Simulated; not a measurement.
Mulliken charges of `BOC(F)Br` from r2SCAN/def2-TZVPP (PBE0-D4/def2-TZVP geometry).

```tsv
atom	x (Å)	y (Å)	z (Å)	charge (e)
B1	-0.083	0.712	1.201	0.124
O2	-0.679	-0.026	0.231	-0.216
C3	0.052	-0.610	-0.768	0.294
F4	-0.308	-1.896	-0.860	-0.162
Br5	-0.321	0.268	-2.468	-0.110
H6	1.107	0.850	1.190	-0.014
H7	-0.803	1.183	2.024	0.004
H8	1.128	-0.537	-0.606	0.081
```

Question: By hand: the dipole of these point charges (1 e Å = 4.8032 D).

Answer: Σ q r = (0.310, 0.142, 0.226) e Å, of length 0.409 e Å = 1.96 D.

Question: How does the dipole of the full density compare? (Estimate.)

Answer: The calculation gave: (0.275, 0.083, 0.213) e Å, 1.72 D; the point charges give 1.14 times that, at 7° from its direction.

Point charges leave out the atoms' own dipoles, such as those of lone pairs, and Mulliken's split depends on the basis, so the close match here is no proof of good charges.

Wall times of runs on this molecule (8 atoms): PBE0-D4/def2-TZVPP single point, 2.1 s; PBE0-D4/def2-TZVP relaxation, 29 s; PBE0-D4/def2-TZVP vibrational analysis, 87 s. They ran on 4 threads of Arm Neoverse V2. The hosts were shared, and the program was a development build.
